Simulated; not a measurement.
Results of a calculation; reference values are marked as such.
Correlation energies from several functionals, in hartree. Species: Mn2+ [Ar] 3d5; Rb26+ [Ne] 3s1; Rn3+ [Hg] 6p3; No [Rn] 5f14 7s2. Code: a radial shooting solver on a logarithmic mesh with Libxc functionals. Model: non-relativistic Kohn-Sham, exchange-only LDA, spin-polarised, spherical densities, point nucleus. Every spin shell is full or empty, so the densities are truly spherical. Functionals are evaluated on that one density, not self-consistently.

[
 {"functional": "PW92", "Mn2+": "-1.9739", "Rb26+": "-1.2664", "Rn3+": "-8.8231", "No": "-10.970"},
 {"functional": "VWN5", "Mn2+": "-1.9839", "Rb26+": "-1.2711", "Rn3+": "-8.8590", "No": "-11.012"},
 {"functional": "PZ", "Mn2+": "-1.9626", "Rb26+": "-1.2681", "Rn3+": "-8.8298", "No": "-10.984"},
 {"functional": "PBE", "Mn2+": "-1.0029", "Rb26+": "-0.45348", "Rn3+": "-5.1931", "No": "-6.6105"},
 {"functional": "PBEsol", "Mn2+": "-1.1552", "Rb26+": "-0.54478", "Rn3+": "-5.8103", "No": "-7.3586"},
 {"functional": "P86", "Mn2+": "-1.1339", "Rb26+": "-0.66755", "Rn3+": "-5.8359", "No": "-7.4012"},
 {"functional": "PW91", "Mn2+": "-1.0959", "Rb26+": "-0.54484", "Rn3+": "-5.5750", "No": "-7.0680"},
 {"functional": "OP (B88)", "Mn2+": "-0.99619", "Rb26+": "-0.52060", "Rn3+": "-4.4630", "No": "-5.5637"},
 {"functional": "TPSS", "Mn2+": "-1.0061", "Rb26+": "-0.45540", "Rn3+": "-5.1885", "No": "-6.6078"},
 {"functional": "SCAN", "Mn2+": "-1.0010", "Rb26+": "-0.45873", "Rn3+": "-5.2230", "No": "-6.6880"},
 {"functional": "B95", "Mn2+": "-1.1892", "Rb26+": "-0.68190", "Rn3+": "-6.4820", "No": "-8.2676"},
 {"functional": "Tao-Mo", "Mn2+": "-0.94539", "Rb26+": "-0.41707", "Rn3+": "-5.0802", "No": "-6.4918"}
]

Cost: 4 timed runs behind this took 0.08 to 0.32 s of wall time each, on one thread (processor not recorded).
